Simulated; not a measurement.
Results of a calculation; reference values are marked as such.
Db II, 104 electrons, occupied as [Rn] 5f14 6d2 7s2.

Code: a radial shooting solver on a logarithmic mesh with Libxc functionals. Model: Dirac Kohn-Sham, PBE, spin-unpolarised, spherical densities, point nucleus; open shells are shared between the two j in proportion to 2j + 1.

Energy parts (eV):
total: -1082815.85
kinetic: 1466889.35
electron-nucleus: -2926074.62
Hartree: 393192.70
exchange-correlation: -16823.28

Orbitals (lengths in bohr, moments of r in powers of bohr; <r^-3> diverges for s and p1/2):
orbital  occ.  eigenvalue (eV)   <1/r>  <r^-3>      <r^2>
1s1/2       2        -161823.5   162.0       -  0.0001742
2s1/2       2        -31889.87   42.32       -   0.002510
2p1/2       2        -30841.39   42.04       -   0.001671
2p3/2       4        -23247.86   26.61   57760   0.002825
3s1/2       2        -8381.387   15.02       -    0.01643
3p1/2       2        -7912.307   14.85       -    0.01456
3p3/2       4        -6102.746   10.74   15210    0.02056
3d3/2       4        -5415.258   10.65    2742    0.01517
3d5/2       6        -5083.468   9.960    1928    0.01671
4s1/2       2        -2303.943   6.408       -    0.07442
4p1/2       2        -2086.228   6.273       -    0.07312
4p3/2       4        -1584.338   4.872    4314    0.09803
4d3/2       4        -1256.758   4.702   750.9    0.09433
4d5/2       6        -1170.889   4.459   510.8     0.1017
4f5/2       6        -739.4850   4.232   135.5    0.08962
4f7/2       8        -714.9648   4.141   124.3    0.09292
5s1/2       2        -558.6379   2.928       -     0.2970
5p1/2       2        -466.6895   2.806       -     0.3138
5p3/2       4        -331.0931   2.263    1157     0.4207
5d3/2       4        -200.5641   2.048   176.2     0.4945
5d5/2       6        -180.8894   1.947   117.2     0.5363
5f5/2       6         -33.6157   1.485   19.30     0.9400
5f7/2       8         -30.2836   1.442   17.18     0.9998
6s1/2       2         -92.4675   1.235       -      1.376
6p1/2       2         -63.4758   1.109       -      1.667
6p3/2       4         -40.6267  0.8740   178.9      2.477
6d3/2     0.8         -11.4443  0.5833   12.71      5.675
6d5/2     1.2         -10.1012  0.5406   7.703      6.562
7s1/2       2         -13.4175  0.4361       -      9.431

The highest occupied level is 6d5/2 at -10.101 eV. Summed over all electrons, <r^2> = 72.29 bohr^2, which gives a Langevin (diamagnetic) susceptibility term of -57.3 x 10^-6 cm^3/mol.

Time and hardware: the run behind this took 0.23 s of wall time on one thread (processor not recorded).
